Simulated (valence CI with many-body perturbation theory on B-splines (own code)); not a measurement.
**Energy levels of Ds59+**

Calculated by valence CI with perturbative core correlation (CI+MBPT): five valence electrons over a frozen Dirac-Fock core [Kr] 4d10, radial functions for each j: 7 s, 7 p, 7 d, 7 f, 4 g, 2 h, with the one-electron correlation potential Σ1 (screened to all orders), the two-electron term Σ2, the three-electron term Σ3, Breit, model QED; selected single and double excitations, second order for the rest, scaled by the run's own slope (own B-spline code, finite nucleus).

No measured spectrum was set against this ion. As an estimate, large intervals hold to a few tenths of a per cent, small ones and those within an open d or f shell to about a per cent. Among the levels kept, up to 960 cm⁻¹ of a level comes from second order outside the variational space, and about a tenth of that is noise between levels of different J, which matters for small intervals. Only levels of the ground parity were solved; by the run's estimate the other parity begins above the list, which can be wrong where configurations are misplaced. The start configuration was taken from a lighter ion of the sequence.

Levels 136 to 180 of 192, with energies above the lowest level, (4f5/2^5) J=5/2. "Leading %" is the weight of the configuration and term that name the level; weights of strongly mixed levels are sums over their largest components and can fall short. In the jj column 3d3/2^4 stands for four electrons in 3d with j = 3/2. Lifetimes count E1, E2, E3, M1 and M2 decay at the calculated energies, and are blank where another channel may lead or the interval is too uncertain; long ones can be off by a factor of two.

```csv
No.,Configuration,Term,J,E (eV),Leading %,Leading jj,Lifetime
136,4f5,4F°,3/2,145.38,45,4f5/2^2 4f7/2^3 (96 %),1.21 μs
137,4f5,2I°,11/2,146.20,50,4f5/2^2 4f7/2^3 (98 %),1.18 μs
138,4f5,4G°,5/2,147.83,26,4f5/2^2 4f7/2^3 (93 %),1.37 μs
139,4f5,2K°,13/2,148.15,50,4f5/2^2 4f7/2^3 (92 %),2.08 μs
140,4f5,2P°,1/2,149.50,49,4f5/2^2 4f7/2^3 (78 %),1.16 μs
141,4f5,2G°,7/2,149.91,47,4f5/2^2 4f7/2^3 (83 %),1.88 μs
142,4f5,2K°,15/2,151.56,62,4f5/2^2 4f7/2^3 (77 %),1.68 μs
143,4f5,2H°,9/2,152.00,44,4f5/2^2 4f7/2^3 (86 %),1.77 μs
144,4f5,4G°,7/2,152.75,46,4f5/2^2 4f7/2^3 (94 %),930 ns
145,4f5,2F°,5/2,152.89,74,4f5/2^2 4f7/2^3 (76 %),2.13 μs
146,4f5,2L°,15/2,153.33,23,4f5/2 4f7/2^4 (77 %),631 ns
147,4f5,4I°,13/2,153.61,41,4f5/2 4f7/2^4 (95 %),487 ns
148,4f5,2D°,3/2,155.42,48,4f5/2^2 4f7/2^3 (66 %),1.59 μs
149,4f5,4K°,17/2,156.74,46,4f5/2 4f7/2^4 (99 %),843 ns
150,4f5,4G°,7/2,157.66,30,4f5/2 4f7/2^4 (94 %),472 ns
151,4f5,2M°,19/2,158.15,43,4f5/2 4f7/2^4 (99 %),995 ns
152,4f5,2N°,21/2,158.21,51,4f5/2 4f7/2^4 (99 %),964 ns
153,4f5,4G°,11/2,158.23,36,4f5/2 4f7/2^4 (92 %),704 ns
154,4f5,2H°,9/2,158.46,21,4f5/2 4f7/2^4 (87 %),520 ns
155,4f5,2G°,9/2,160.82,51,4f5/2^2 4f7/2^3 (77 %),1.43 μs
156,4f5,4D°,1/2,161.60,52,4f5/2 4f7/2^4 (84 %),511 ns
157,4f5,2P°,3/2,161.78,55,4f5/2^2 4f7/2^3 (75 %),1.63 μs
158,4f5,2H°,11/2,161.87,58,4f5/2^2 4f7/2^3 (72 %),1.59 μs
159,4f5,4D°,5/2,161.97,36,4f5/2 4f7/2^4 (93 %),563 ns
160,4f5,2I°,13/2,162.79,42,4f5/2 4f7/2^4 (97 %),856 ns
161,4f5,2I°,11/2,163.89,29,4f5/2 4f7/2^4 (78 %),654 ns
162,4f5,2H°,9/2,165.28,26,4f5/2 4f7/2^4 (86 %),640 ns
163,4f5,2K°,15/2,165.45,51,4f5/2 4f7/2^4 (93 %),957 ns
164,4f5,2F°,7/2,165.69,50,4f5/2 4f7/2^4 (90 %),922 ns
165,4f5,2F°,5/2,166.68,48,4f5/2 4f7/2^4 (97 %),847 ns
166,4f5,2D°,3/2,166.74,28,4f5/2 4f7/2^4 (85 %),610 ns
167,4f5,2H°,9/2,167.34,39,4f5/2 4f7/2^4 (91 %),833 ns
168,4f5,2P°,3/2,168.53,39,4f5/2 4f7/2^4 (81 %),962 ns
169,4f5,2F°,5/2,169.00,23,4f5/2 4f7/2^4 (92 %),458 ns
170,4f5,2H°,11/2,170.34,52,4f5/2 4f7/2^4 (96 %),902 ns
171,4f5,2I°,13/2,171.08,31,4f5/2 4f7/2^4 (96 %),827 ns
172,4f5,2F°,7/2,172.25,21,4f5/2 4f7/2^4 (86 %),608 ns
173,4f5,2D°,5/2,173.97,55,4f5/2^2 4f7/2^3 (82 %),2.02 μs
174,4f5,2F°,7/2,174.73,65,4f5/2^2 4f7/2^3 (69 %),1.21 μs
175,4f5,2H°,11/2,176.57,54,4f5/2 4f7/2^4 (93 %),795 ns
176,4f5,2G°,7/2,176.64,26,4f5/2 4f7/2^4 (88 %),607 ns
177,4f5,2L°,17/2,176.84,55,4f5/2 4f7/2^4 (97 %),796 ns
178,4f5,2I°,13/2,178.13,48,4f5/2 4f7/2^4 (97 %),809 ns
179,4f5,4F°,9/2,178.81,27,4f5/2 4f7/2^4 (97 %),728 ns
180,4f5,2K°,15/2,179.71,50,4f5/2 4f7/2^4 (96 %),866 ns
```

Where two levels of one J and parity lie close, their mixing, g and order are uncertain.

Cost: the run behind this took 5.5 min (wall time) on one thread of Intel Xeon at 2.3 GHz. The host was shared, so the time is rough.
